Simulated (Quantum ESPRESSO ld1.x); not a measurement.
The lithium ion Li+, 2 electrons, occupied as [He]. Method: Dirac Kohn-Sham, LDA (Slater exchange, VWN5 correlation), spin-unpolarised, spherical densities, point nucleus; speed of light set to 205.554 atomic units (1.5 times the physical value, a model run); computed with ld1.x of Quantum ESPRESSO 7.5.

Normalised radial functions P(r) = r R(r) (large component), r in bohr:

| r | 1s1/2 |
|---|---|
| 0.03969 | 0.3239 |
| 0.05006 | 0.3961 |
| 0.06363 | 0.4836 |
| 0.08025 | 0.5806 |
| 0.102 | 0.6921 |
| 0.1287 | 0.8073 |
| 0.1623 | 0.9233 |
| 0.2063 | 1.0341 |
| 0.2601 | 1.1192 |
| 0.3307 | 1.1685 |
| 0.417 | 1.1637 |
| 0.5301 | 1.0935 |
| 0.6686 | 0.9617 |
| 0.8431 | 0.7786 |
| 1.072 | 0.5617 |
| 1.352 | 0.3596 |
| 1.718 | 0.1915 |
| 2.167 | 0.0848 |

1s1/2: eigenvalue -59.603 eV, 0 radial nodes, <r> = 0.585 bohr, 90 % of the charge inside 1.06 bohr.

The run behind this took 0.57 s of wall time on one thread (processor not recorded).
